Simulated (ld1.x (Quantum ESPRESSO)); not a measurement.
## Scattering properties, TM potential for uranium (U)

* Element: uranium
* Generator: ld1.x (Quantum ESPRESSO) 7.5
* Type: norm-conserving Troullier–Martins (Kleinman–Bylander form)
* Functional: PBE
* Relativity: fully relativistic
* Frozen core: [Xe] 4f14 5d10 6s2
* Valence charge: 12
* Reference configuration: 5f3 6p6 6d1 7s2 7p0
* Partial waves: 6p (bound): rc 2.20 bohr; 6d (bound): rc 3.62 bohr; 5f (bound): rc 1.70 bohr; 7s (bound): rc 2.70 bohr
* Local potential: the s channel
* Core correction: none

Open shells are filled in proportion to 2j + 1 (rel_dist='average').

The phase is arctan(r·u′/u) with u = r·R(r), unwrapped; energies in Ry, scanned from -4 to 5 Ry. A pole is an energy at which the radial function vanishes at the test radius. The pseudo phase is shifted by a multiple of π to meet the all-electron one at the reference energy, and phase errors are pseudo minus all-electron; the curves can meet again beyond the range given. Levels narrower than the energy grid can be missing from the lists of poles.

For each channel, where are the poles, and over which energies does the pseudopotential scatter like the atom?

| channel | radius (bohr) | reference energy (Ry) | poles, all-electron | poles, pseudo | unbroken range about the reference energy with phases within 0.05 rad | phase error 1 Ry above the reference energy (rad) |
| --- | --- | --- | --- | --- | --- | --- |
| s | 3.94 | -0.31 | -3.48, 0.60, 4.81 | 0.41, 1.39 | -3.5 to 0.4 | -0.230 |
| p1/2 | 3.94 | -2.20 | -2.18, 1.26 | -2.18, 1.92 | below -0.5 | +0.007 |
| p3/2 | 3.94 | -1.55 | -1.50, 1.74 | -1.50, 2.24 | below -0.2 | +0.016 |
| d3/2 | 3.94 | -0.19 | 0.12, 3.20 | 0.12, 3.64 | below 1.0 | +0.024 |
| d5/2 | 3.94 | -0.16 | 0.20, 3.33 | 0.21, 3.74 | below 1.1 | +0.018 |
| f5/2 | 3.94 | -0.27 | -0.24, 2.12 | -0.24, 3.01 | below 0.3 | +0.293 |
| f7/2 | 3.94 | -0.21 | -0.18, 2.15 | -0.18, 3.04 | below 0.4 | +0.360 |

Phases in the s channel:

| E (Ry) | all-electron | pseudo |
| --- | --- | --- |
| -4.00 | 1.432 | -1.708 |
| -3.52 | 1.376 | -1.720 |
| -3.04 | -1.731 | -1.734 |
| -2.56 | -1.751 | -1.753 |
| -2.08 | -1.779 | -1.782 |
| -1.60 | -1.826 | -1.829 |
| -1.12 | -1.924 | -1.929 |
| -0.64 | -2.291 | -2.299 |
| -0.16 | -4.177 | -4.182 |
| 0.32 | -4.629 | -4.668 |
| 0.80 | -4.756 | -5.718 |
| 1.28 | -4.848 | -7.826 |
| 1.76 | -4.982 | -7.923 |
| 2.24 | -5.446 | -8.007 |
| 2.72 | -7.225 | -8.162 |
| 3.20 | -7.635 | -8.933 |
| 3.68 | -7.748 | -10.580 |
| 4.16 | -7.804 | -10.833 |
| 4.64 | -7.843 | -10.920 |

Cost: the run behind this took 4 s (wall time) on one thread (processor not recorded).
